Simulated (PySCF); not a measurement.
# Ionisation energy along the 12-electron series

Calculated with PySCF 2.14 and a two-component X2C-1e Hamiltonian (Gaussian nucleus, no Breit or QED terms), each ion in its own even-tempered basis scaled to its charge; GMP2 freezes 1s2 and drops the highest virtual spinors. Values in eV. NIST values: (m) measured, (s) semi-empirical, (t) theoretical.

```tsv
ion	configuration	GHF (spin-free)	GMP2 (spin-free)	GHF (screened spin-orbit)	GMP2 (screened spin-orbit)	NIST
Th⁷⁸⁺	[Ne] 3s2	11356.2	11359.3	11353.9	11357.9	11340 ± 120 (t)
U⁸⁰⁺	[Ne] 3s2	12003.2	12006.3	12000.6	12004.6	11990 ± 150 (t)
```

(1) Fill in the row of Pa⁷⁹⁺.

Results:

(1) configuration: [Ne] 3s2; GHF (spin-free): 11676.6; GMP2 (spin-free): 11679.7; GHF (screened spin-orbit): 11674.2; GMP2 (screened spin-orbit): 11678.2; NIST: 11660 ± 140 (t).
